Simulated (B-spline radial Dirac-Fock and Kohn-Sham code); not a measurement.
# Md¹⁵⁺: M4-N67N67 lines in intermediate coupling

System: the Md¹⁵⁺ ion, [Xe] 4f14 5d10 5f6 6s2.

Method: multi-electron Dirac-Fock with separately optimised hole states, Breit and Lamb-shift corrections added in first order. Computed with a radial atomic solver. The two-hole levels come from diagonalising the Coulomb interaction among the jj configurations; intensities are independent-particle Coulomb rates. Kinetic energies are from the vacuum level. Electron correlation is not included. Open outer shells are spectators and are not coupled to the holes.

```
kinetic energy (eV)  J  leading jj holes (weight)  leading LS term (weight)  intensity (%)
             3277.2  0                N6N6 (0.96)                ¹S0 (0.63)            0.8
             3291.3  2                N6N6 (0.96)                ¹D2 (0.46)            4.5
             3297.1  4                N6N6 (1.00)                ³H4 (0.69)           20.5
             3305.0  1                N6N7 (1.00)                ³P1 (1.00)            0.5
             3307.1  6                N6N7 (0.98)                ¹I6 (0.94)           50.9
             3308.9  2                N6N7 (0.94)                ³P2 (0.58)            0.8
             3314.8  3                N6N7 (1.00)                ³F3 (1.00)            2.6
             3315.2  4                N6N7 (1.00)                ¹G4 (0.36)            7.4
             3317.1  0                N7N7 (0.96)                ³P0 (0.63)            0.0
             3317.4  5                N6N7 (1.00)                ³H5 (1.00)           11.1
             3327.6  2                N7N7 (0.98)                ¹D2 (0.53)            0.4
             3334.1  4                N7N7 (1.00)                ³F4 (0.60)            0.2
             3335.7  6                N7N7 (0.98)                ³H6 (0.94)            0.1
```

The strongest line, by its leading LS label ¹I6, lies at 3307.1 eV. The mean weight of the leading component is 0.98 in jj and 0.72 in LS coupling, so jj labels describe these levels better.
